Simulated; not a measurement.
Problem. These are the eigenvalues of the occupied orbitals of an atom or ion with whole-number occupations (hartree). All-electron calculation, non-relativistic Kohn-Sham, PBE, spin-polarised, spherical densities, point nucleus. Program: a radial shooting solver on a logarithmic mesh with Libxc functionals.

orbital  eigenvalue
1s up     -4623.356
1s down   -4623.338
2s up     -1001.433
2s down   -1000.134
2p up     -980.3117
2p down   -979.3836
3s up     -402.2438
3s down   -401.2292
3p up     -393.2742
3p down   -392.1254
3d up     -378.3056

Which element is it, and in what charge state? The configuration may be excited. Open shells, if any, are filled with parallel spins first.

Solution. Z = 100, fermium, charge +78: Fm78+ in [Ar] 3d4. The list shows which subshells hold electrons but not how many an open one holds; the 1s level, -4623.4 hartree, gives Z - s = 96.2 by -(Z - s)^2/2, which with screening narrows Z to a few neighbours, and the depths of the outer levels then fix element, charge and occupations together.

The run behind this needed 0.08 s of wall time on one thread (processor not recorded).
